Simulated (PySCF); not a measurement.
Compound: C4H10GeO.
SMILES: `[CH](/[GeH2][CH3])=C\OC`

Torsions of this conformer, `[CH3:1][O:2]/[CH:3]=[CH:4]/[GeH2:5][CH3:6]`: C1–O2–C3–C4 0°, C3–C4–Ge5–C6 -2°.

The closed-shell ground state was solved at several levels (PySCF, density fitting, gas phase). The structure is a single GFN2-xTB conformer in the gas phase; no vibrational or solvent corrections. The calculation is non-relativistic and has no spin–orbit coupling, an omission that weighs most on germanium.

| level | basis functions | total energy (Eh) | HOMO (eV) | LUMO (eV) | gap (eV) | dipole (D) |
| --- | --- | --- | --- | --- | --- | --- |
| PBE0/pcSseg-1 | 176 | -2309.8518 | -6.76 | 0.64 | 7.40 | 0.94 |
| B3LYP/pcJ-1 (pcSseg-1 on Ge) | 276 | -2310.4915 | -6.52 | 0.42 | 6.94 | 0.95 |

Task: What might CAM-B3LYP/def2-SVPD (221 basis functions) give for the same quantities?

Result: Total energy -2310.2154 Eh, HOMO -8.11 eV, LUMO 1.15 eV, gap 9.26 eV, dipole 0.82 D.

Task: Over all these levels, which gives the widest orbital gap and which the narrowest?

Result: CAM-B3LYP/def2-SVPD (range-separated hybrid) has the widest, 9.26 eV, and B3LYP/pcJ-1 (pcSseg-1 on Ge) (global hybrid, 20 % exact exchange) the narrowest, 6.94 eV. Functional and basis both differ between the two, so the spread mixes both effects.

Task: How far do the dipole and the HOMO energy spread over the levels?

Result: The dipole runs from 0.82 to 0.95 D (mean 0.90 D) and the HOMO from -8.11 to -6.52 eV.

Cost: 3 timed runs behind this (inputs of 16 atoms) took 48 to 98 s of wall time each, on one thread of Arm Neoverse V1 or Intel Xeon at 2.5 GHz. Among them: TDDFT CAM-B3LYP/def2-SVPD, 48 s; PBE0/pcSseg-1 NMR shielding, 98 s. The times give a sense of scale, and aren't a controlled comparison. The hosts were shared, so the times are rough.
